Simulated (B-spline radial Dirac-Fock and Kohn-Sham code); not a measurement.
**Dipole and non-dipole photoemission parameters of Cf³⁺ 5p3/2**

System: the Cf³⁺ ion, configuration [Rn] 5f9; threshold 283.5 eV (orbital energy of the model). Model: Dirac-Hartree-Slater photoionisation with a Latter tail; cross sections with all multipoles, angular parameters from the dipole term and its interference with E2. Program: an atomic code on a B-spline grid.

For linearly polarised light dσ/dΩ = σ/(4π) [1 + β P₂(cos θ) + (δ + γ cos²θ) sin θ cos φ], with θ from the polarisation vector and φ the angle between the beam and the projection of the electron momentum on the plane normal to the polarisation.

| hν (eV) | σ (kb) | β | γ | δ |
| --- | --- | --- | --- | --- |
| 321 | 235 | -0.691 | 0.063 | 0.010 |
| 330 | 227 | -0.679 | 0.031 | 0.015 |
| 450 | 163 | -0.264 | -0.126 | 0.070 |
| 529 | 138 | -0.001 | -0.058 | 0.074 |
| 557 | 130 | 0.082 | -0.027 | 0.073 |
| 1000 | 65.2 | 0.816 | 0.312 | 0.036 |
| 1060 | 60.4 | 0.871 | 0.331 | 0.031 |
| 1253.6 | 47.8 | 1.016 | 0.366 | 0.019 |
| 1486.9 | 37.1 | 1.142 | 0.368 | 0.009 |
| 1950 | 24.3 | 1.308 | 0.309 | -0.002 |
| 2000 | 23.4 | 1.322 | 0.301 | -0.003 |
| 2980 | 12.1 | 1.504 | 0.136 | -0.007 |
| 3780 | 7.93 | 1.587 | 0.035 | -0.004 |
| 3800 | 7.85 | 1.588 | 0.033 | -0.004 |
| 4000 | 7.15 | 1.604 | 0.015 | -0.003 |
| 4230 | 6.45 | 1.620 | -0.004 | -0.002 |
| 5160 | ? | ? | ? | ? |
| 5190 | 4.39 | 1.672 | -0.048 | 0.004 |
| 5414.7 | 4.05 | 1.682 | -0.052 | 0.005 |
| 8047.8 | 1.82 | 1.749 | 0.030 | 0.020 |
| 8700 | 1.55 | 1.759 | 0.075 | 0.022 |
| 9400 | 1.31 | 1.766 | 0.129 | 0.025 |
| 9720 | 1.22 | 1.769 | 0.155 | 0.026 |
| 10600 | 1.01 | 1.776 | 0.233 | 0.029 |
| 13200 | 0.617 | 1.785 | 0.484 | 0.037 |

Task: Give the values at 5160 eV.

Result: σ = 4.44 kb, β = 1.671, γ = -0.047, δ = 0.004.

Values without a named source are computed, but for edge energies of neutral atoms, which are taken from tables.
